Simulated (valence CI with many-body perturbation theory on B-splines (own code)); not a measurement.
Results of a calculation; reference values are marked as such.
# Lv52+: input, log and results

Method: relativistic CI+MBPT: four valence electrons over a frozen Dirac-Fock core [Kr] 4d10 4f14, a basis of 6 s, 6 p, 5 d, 3 f, 1 g functions for each j, with the one-electron correlation potential Σ1 (screened to all orders), the two-electron term Σ2, the three-electron term Σ3, Breit, model QED; selected single and double excitations, second order for the rest, scaled by the run's own slope (own B-spline code, finite nucleus).

Command, and the settings that its task file holds:

```sh
python run_cv.py task.json out
```

```
atom Lv  Z=116  mass_number=293  rms_radius_fm=6.1226
core [Kr] 4d10 4f14
valence 5s2 5p2
avg = 1
basis = S
breit = 1
cap = 10000
capref = 1200
cscale = 1
de = 0.0
dress = 0
eps = 2e-08
extrap = 1
h = 1.1
hh = 1
l2 = 3
lcore = 6
maxit = 60
n2 = 5
natural = 1
nlev = 20
nno = [3, 3, 3, 2, 1]
nroot = 26
nsp = [3, 3, 2, 1, 0]
pt2 = 1
qed = 1
rpa = 1
s1 = 1
s2 = 1
s3 = 1
screen = 1
tol = 2e-05
whole = 1
```

It took 54 s on 1 thread of Arm Neoverse N1, on a shared host.

Log. The first blocks belong to the next ion, which gives the ionisation energy. Fields: 2J, parity (1 odd), roots, reference size, generating configurations, candidates as configurations/state functions, variational space P, stored matrix elements, Davidson steps; e2 is the range of second-order energies in hartree. The first line gives the box (bohr), its intervals, the orbitals and the steps of their self-consistent field. Window is the range of levels sought, series limit the energy at which the first omitted orbital would enter, core excitation an estimate of the first excitation out of the core, left out the lowest levels not solved, and shifts from estimates the range by which levels moved from their first estimate, all in cm⁻¹.

```
rmax 2.8 intervals 30 orbitals 36 references ['5s2 5p2', '5s2 5p 5d', '5s 5p3', '5s2 5p 5f', '5s2 5d2'] scf 3 t 1.1
2J=1 par=1 roots 2 ref 34 generators 3 cand 896/1311 P 554/814 nnz 0 it 0
2J=1 par=1 roots 2 ref 34 generators 6 cand 816/1233 P 641/936 nnz 0 it 0
   second order: generators 10 cand 921/1412 e2 -0.00000 -0.00000
reference levels 492, estimated 9, window 3364857 1/cm; series limit 8452680, core excitation 4206072
2J=0 par=0 roots 1 ref 27 generators 1 cand 39/45 P 385/458 nnz 0 it 0
2J=0 par=0 roots 1 ref 27 generators 3 cand 1547/2534 P 509/644 nnz 0 it 0
   second order: generators 7 cand 3075/5348 e2 -0.00001 -0.00001
2J=2 par=0 roots 1 ref 45 generators 1 cand 526/1577 P 642/1844 nnz 0 it 3
2J=2 par=0 roots 1 ref 45 generators 3 cand 2060/8885 P 778/2326 nnz 0 it 4
   second order: generators 7 cand 2605/11013 e2 -0.00001 -0.00001
2J=4 par=0 roots 1 ref 63 generators 1 cand 555/2166 P 720/2224 nnz 0 it 3
2J=4 par=0 roots 1 ref 63 generators 5 cand 2320/12422 P 880/2900 nnz 1.4e+06 it 5
   second order: generators 12 cand 3968/22002 e2 -0.00002 -0.00002
2J=4 par=1 roots 1 ref 71 generators 2 cand 1247/5116 P 1063/3477 nnz 1.6e+06 it 4
2J=4 par=1 roots 1 ref 71 generators 5 cand 1974/9968 P 1175/3888 nnz 2e+06 it 4
   second order: generators 8 cand 2390/12546 e2 -0.00002 -0.00002
left out: unestimated 5162158, estimated 3774996, shifts from estimates -5 to 13
operators 5.0
```

The Davidson iterations converged. The settings are bad on purpose, so the numbers may not be properties of the ion.

No measured spectrum was set against this ion. As an estimate, large intervals hold to a few tenths of a per cent, small ones and those within an open d or f shell to about a per cent. The list stops below the first excitations out of the core. The start configuration was taken from a lighter ion of the sequence.

```
Valence energy                            : -413.272 hartree
Ionisation energy                         : 2668.3 eV
Reference configurations for the orbitals : 5s2 5p2, 5s2 5p 5d, 5s 5p3, 5s2 5p 5f, 5s2 5d2
Radial orbitals                           : 36
Box radius                                : 2.817 bohr
Largest variational space                 : 3888
Lowest levels                             : (5s^2 5p1/2^2) J=0 0.00, (5s^2 5p1/2 5p3/2) J=1 338.70, (5s^2 5p1/2 5p3/2) J=2 342.27 eV
```

Levels are named by their leading jj configuration (3d3/2^4 stands for four electrons in 3d with j = 3/2), which in mixed levels can hold well under half, so a name can repeat and another be missing.
